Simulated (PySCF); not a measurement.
Ga(Cl)3(OH2) (Cl₃GaH₂O), SMILES O.[Cl][Ga]([Cl])[Cl] (of its parts, which are bonded in the computed structure), neutral, multiplicity 1. Coordinates come from a PBE-D3(BJ)/def2-SVP optimisation. The structure was generated by enumeration; whether it is a known compound was not checked.

Level of theory: PySCF 2.14.0 with PBE-D3(BJ)/def2-SVP.

Harmonic wavenumbers (cm⁻¹): 97, 104, 115, 128, 147, 257, 328, 352, 416, 436, 583, 664, 1552, 3581, 3674. Rotational constants (GHz): 1.520, 1.491, 1.018; symmetry number 1.

Task: Work out the zero-point energy and the ideal-gas rigid-rotor harmonic-oscillator thermochemistry at 298.15 K and 1 atm.

Result: ZPE = ½ Σ hcν = ½ × 12435 cm⁻¹ = 74.38 kJ/mol. H − E(el) = 98.99 kJ/mol. Entropy in J/(mol K): translation 174.45, rotation 122.68, vibration 93.98, total 391.11. G − E(el) = -17.62 kJ/mol. Cp = 114.70 J/(mol K). Modes under 150 cm⁻¹ make the vibrational entropy uncertain.
